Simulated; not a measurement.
Relaxation of [I3Si]+ (intended: bonds I1–Si2, Si2–I3, Si2–I4; all coordinates scaled by 0.88). Method: PBE0/def2-TZVP with def2 ECPs, restricted.

Input:
```yaml
crystal:
  periodic: [false, false, false]
  atoms:
    - { symbol: I, position_ang: [-1.6752, -1.4654, -0.0773] }
    - { symbol: Si, position_ang: [-0.1984, 0.0464, 0.1981] }
    - { symbol: I, position_ang: [1.7496, -0.7282, -0.111] }
    - { symbol: I, position_ang: [0.124, 2.1472, -0.0099] }
basis:
  gaussian: { orbitals: def2-TZVP }
hamiltonian:
  xc: pbe0
total_charge: 1
magnetization:
  spin_polarized: false
relax:
  f_tol: 0.004
  max_steps: 150
  escape_saddle: false
```

Output:

```
[...]
integrals: 0.14 GiB planned
1522 factors; their error is unknown
mean field: 1.35 GiB planned
mean field evaluation 1: about -32168.4987 eV, gradient 3.6e1 eV
mean field evaluation 2: about -32164.5118 eV, gradient 6.1e1 eV
mean field evaluation 4: about -32170.8350 eV, gradient 1.7e0 eV
mean field evaluation 8: about -32171.6712 eV, gradient 1.9e-1 eV
mean field evaluation 16: about -32171.6713 eV, gradient 3.4e-5 eV
mean field -32171.67130420 eV, -1182.2871136871 hartree, gradient 3.4e-5 eV, S^2 0.000000; 0 other end points of the search recorded, 0 dependent functions left out
the calculation of the forces begins
reference -32171.67133196 eV, -1182.2871147074 hartree; 44, 44 occupied and 143, 143 virtual orbitals, 1522 factors
relax step   1: F+E_penalty+E_count = -32171.67130420 eV  Δ(F+E_penalty+E_count) = +0.000e0 eV  max|allowed force component| = 6.393e0 eV/Å  Δτ_max = 0.0000 Å  (28 SCF iters, accepted)
these checks for a lower state are left out or cut short: starts, cluster_reference, orbital_swaps, neighbouring_geometries, increment
integrals: 0.14 GiB planned
1522 factors; their error is unknown
mean field: 1.33 GiB planned
mean field -32173.50443913 eV, -1182.3544801536 hartree, gradient 2.2e-5 eV, S^2 0.000000; 0 other end points of the search recorded, 0 dependent functions left out
the calculation of the forces begins
reference -32173.50446745 eV, -1182.3544811942 hartree; 44, 44 occupied and 143, 143 virtual orbitals, 1522 factors
relax step   2: F+E_penalty+E_count = -32173.50443913 eV  Δ(F+E_penalty+E_count) = -1.833e0 eV  max|allowed force component| = 1.295e0 eV/Å  Δτ_max = 0.1947 Å  (37 SCF iters, accepted)
these checks for a lower state are left out or cut short: starts, cluster_reference, orbital_swaps, neighbouring_geometries, increment
integrals: 0.14 GiB planned
1522 factors; their error is unknown
mean field: 1.32 GiB planned
mean field evaluation 32: about -32173.9356 eV, gradient 2.2e-5 eV
mean field -32173.93561553 eV, -1182.3703255938 hartree, gradient 2.2e-5 eV, S^2 0.000000; 0 other end points of the search recorded, 0 dependent functions left out
the calculation of the forces begins
reference -32173.93564399 eV, -1182.3703266400 hartree; 44, 44 occupied and 143, 143 virtual orbitals, 1522 factors
relax step   3: F+E_penalty+E_count = -32173.93561553 eV  Δ(F+E_penalty+E_count) = -4.312e-1 eV  max|allowed force component| = 5.047e-1 eV/Å  Δτ_max = 0.2000 Å  (35 SCF iters, accepted)
these checks for a lower state are left out or cut short: starts, cluster_reference, orbital_swaps, neighbouring_geometries, increment
integrals: 0.14 GiB planned
1522 factors; their error is unknown
mean field: 1.32 GiB planned
mean field -32173.98725523 eV, -1182.3722233179 hartree, gradient 1.9e-5 eV, S^2 0.000000; 0 other end points of the search recorded, 0 dependent functions left out
the calculation of the forces begins
reference -32173.98728376 eV, -1182.3722243663 hartree; 44, 44 occupied and 143, 143 virtual orbitals, 1522 factors
relax step   4: F+E_penalty+E_count = -32173.98725523 eV  Δ(F+E_penalty+E_count) = -5.164e-2 eV  max|allowed force component| = 9.468e-2 eV/Å  Δτ_max = 0.0953 Å  (32 SCF iters, accepted)
these checks for a lower state are left out or cut short: starts, cluster_reference, orbital_swaps, neighbouring_geometries, increment
integrals: 0.14 GiB planned
1522 factors; their error is unknown
mean field: 1.32 GiB planned
mean field -32173.98816690 eV, -1182.3722568212 hartree, gradient 2.0e-5 eV, S^2 0.000000; 0 other end points of the search recorded, 0 dependent functions left out
the calculation of the forces begins
reference -32173.98819542 eV, -1182.3722578690 hartree; 44, 44 occupied and 143, 143 virtual orbitals, 1522 factors
relax step   5: F+E_penalty+E_count = -32173.98816690 eV  Δ(F+E_penalty+E_count) = -9.117e-4 eV  max|allowed force component| = 5.459e-3 eV/Å  Δτ_max = 0.0090 Å  (32 SCF iters, accepted)
these checks for a lower state are left out or cut short: starts, cluster_reference, orbital_swaps, neighbouring_geometries, increment
integrals: 0.14 GiB planned
1522 factors; their error is unknown
mean field: 1.32 GiB planned
mean field -32173.98817114 eV, -1182.3722569770 hartree, gradient 2.0e-5 eV, S^2 0.000000; 0 other end points of the search recorded, 0 dependent functions left out
the calculation of the forces begins
reference -32173.98819965 eV, -1182.3722580248 hartree; 44, 44 occupied and 143, 143 virtual orbitals, 1522 factors
relax step   6: F+E_penalty+E_count = -32173.98817114 eV  Δ(F+E_penalty+E_count) = -4.238e-6 eV  max|allowed force component| = 8.883e-5 eV/Å  Δτ_max = 0.0007 Å  (32 SCF iters, accepted)
integrals: 0.14 GiB planned
1522 factors; their error is unknown
mean field: 1.32 GiB planned
mean field evaluation 64: about -32173.0483 eV, gradient 6.3e0 eV
mean field -32173.98817114 eV, -1182.3722569770 hartree, gradient 2.0e-5 eV, S^2 0.000000; 1 other end points of the search recorded, 0 dependent functions left out
the calculation of the forces begins
reference -32173.98819965 eV, -1182.3722580248 hartree; 44, 44 occupied and 143, 143 virtual orbitals, 1522 factors
Total energy: -32173.98819965 eV, -1182.3722580248 hartree
Atom 0 at    -1.915350    -1.343456    -0.005851 Å, force    -0.000019     0.000031     0.000015 eV/Å
Atom 1 at    -0.000023     0.000005    -0.000014 Å, force     0.000019     0.000025    -0.000042 eV/Å
Atom 2 at     2.120683    -0.986147    -0.059382 Å, force     0.000085    -0.000089     0.000011 eV/Å
Atom 3 at    -0.205311     2.329598     0.065146 Å, force    -0.000084     0.000032     0.000016 eV/Å
Dipole moment:    -0.000024     0.000007     0.000003 e Å
```

Vibrations at the relaxed geometry, end of the output:

```
these checks for a lower state are left out or cut short: stability, starts, cluster_reference, orbital_swaps, neighbouring_geometries, increment
integrals: 0.14 GiB planned
1522 factors; their error is unknown
mean field: 1.32 GiB planned
mean field -32173.98817772 eV, -1182.3722572187 hartree, gradient 2.5e-6 eV, S^2 0.000000; 0 other end points of the search recorded, 0 dependent functions left out
the calculation of the forces begins
reference -32173.98820625 eV, -1182.3722582673 hartree; 44, 44 occupied and 143, 143 virtual orbitals, 1522 factors
Total energy: -32173.98820724 eV, -1182.3722583038 hartree
Atom 0 at    -1.915350    -1.343456    -0.005851 Å, force    -0.000165    -0.000035     0.000014 eV/Å
Atom 1 at    -0.000023     0.000005    -0.000014 Å, force     0.000117    -0.000068    -0.000041 eV/Å
Atom 2 at     2.120683    -0.986147    -0.059382 Å, force     0.000157    -0.000100     0.000007 eV/Å
Atom 3 at    -0.205311     2.329598     0.065146 Å, force    -0.000109     0.000203     0.000019 eV/Å
Dipole moment:    -0.000023     0.000008     0.000003 e Å
Vibrations: 78.42 78.43 164.77 189.09 505.00 505.01 cm⁻¹, zero-point energy 0.094274 eV
```

Outcome: the intended bonds are there; minimum. Bonds are judged by distance (1.2 times the sum of covalent radii, 1.32 for bridging hydrogen, 1.5 where pieces are held stiffly; atoms across a flat four-ring of two O, N, S or halogen bridges, and doubly bridged s-block atoms, are not joined).
